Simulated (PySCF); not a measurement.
A species of formula CH7O2PSi2 has this rotational fingerprint, computed with PySCF, PBE0-D3(BJ)/def2-SVP geometry optimisation, gas phase:

| Property | Result |
| --- | --- |
| Rotational constants | A = 1670, B = 1552, C = 886.6 MHz |
| Dipole components | \|μa\| = 0.35 D, \|μb\| = 1.10 D, \|μc\| = 0.35 D |
| Inertial defect | -58.21 u·Å² |
| κ | 0.70 |

Problem. Which candidate fits, each taken in the one conformer that was computed?
A. `[O:1]=[CH:2][O:3][SiH2:4][PH:5][SiH3:6]` with O1–C2–O3–Si4 1°, C2–O3–Si4–P5 -57°, O3–Si4–P5–Si6 94°
B. `[O:1]=[C:2]([OH:3])[Si@H:4]([SiH3:5])[PH2:6]` with O1–C2–O3–H 0°, O1–C2–Si4–Si5 -52°, C2–Si4–P6–H -73° and -167°
C. `[O:1]=[C:2]([OH:3])[SiH2:4][SiH2:5][PH2:6]` with O1–C2–O3–H 0°, O1–C2–Si4–Si5 2°, C2–Si4–Si5–P6 60°, Si4–Si5–P6–H -74° and -168°

Solution. B. It is O=C(O)[Si@H]([SiH3])P, an asymmetric top, point group C1. The candidates at the same level (rigid rotor, commonest isotopes):

```
               SMILES  A (MHz)  B (MHz)  C (MHz)  μa (D)  μb (D)  μc (D)  Δ (u·Å²)  point group           rotor
  O=C(O)[SiH2][SiH2]P     2815     1014    836.8    0.98    0.35    0.27    -74.08           C1  asymmetric top
O=C(O)[Si@H]([SiH3])P     1670     1552    886.6    0.35    1.10    0.35    -58.21           C1  asymmetric top
    O=CO[SiH2]P[SiH3]     2588     1398     1054    0.86    0.83    0.72    -77.31           C1  asymmetric top
```

`O=CO[SiH2]P[SiH3]` has A 55 % too high; `O=C(O)[SiH2][SiH2]P` has A 69 % too high. No structure here is proved a minimum.

Run times: 3 timed runs behind this (PBE0-D3(BJ)/def2-SVP geometry optimisation; inputs of 13 atoms) took 1.7 to 2.1 min of wall time each, on one thread of Arm Neoverse V2. The hosts were shared, so the times are rough.
